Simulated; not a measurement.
Calculated with an electronic-structure code (gas phase, PBE0-D4/def2-TZVP geometries, no zero-point term in ΔE). CCSD(T)/CBS is the MP2 limit (def2-TZVPP, def2-QZVPP) plus CCSD(T) − MP2 in def2-TZVPP, frozen cores. DFT in def2-TZVPP. Each species was taken in one conformer, which may not be the lowest.

Reaction (formal exchange of groups at the Si–N bond): `CN[SiH](N)S` + `OC(F)(F)F` → `N[SiH](F)S` + `CNC(O)(F)F`

```json
{"level": "r2SCAN-D4", "ΔE (kcal/mol)": "-24.7"}
{"level": "r2SCAN", "ΔE (kcal/mol)": "-24.9"}
{"level": "MP2/def2-TZVPP", "ΔE (kcal/mol)": "-25.6"}
{"level": "MP2/CBS(def2)", "ΔE (kcal/mol)": "-26.6"}
```

(1) What does CCSD(T)/CBS give? (Estimate.)

Largest T1 diagnostic among the species: 0.011.

## Answers

(1) The program gave: -26.1 kcal/mol. The listed levels differ from it by 1.4, 1.2, 0.5, -0.5 kcal/mol.

The D4 term adds +0.8 kcal/mol with B3LYP and +0.5 kcal/mol with PBE0; it sums over pairs of atoms, weighted by their polarisabilities, and B3LYP, whose exchange is more repulsive, gets the larger term.

B3LYP here is the variant with VWN-RPA as its local correlation; programs differ in this.

CCSD(T)/CBS has its own doubt, a few kJ/mol and more with outer-core shells, so smaller differences from it don't rank the levels.

Wall-clock times of runs on species here (6 to 13 atoms): PBE0-D4/def2-TZVPP single point (4 runs), 1.6 to 4 s each; CCSD(T)/def2-TZVPP single point (4 runs), 26 s to 5.2 min each. They ran on 2 to 4 threads of Arm Neoverse V1 or Arm Neoverse V2 (where recorded). Some hosts were shared, so the times are rough. The program was a development build.
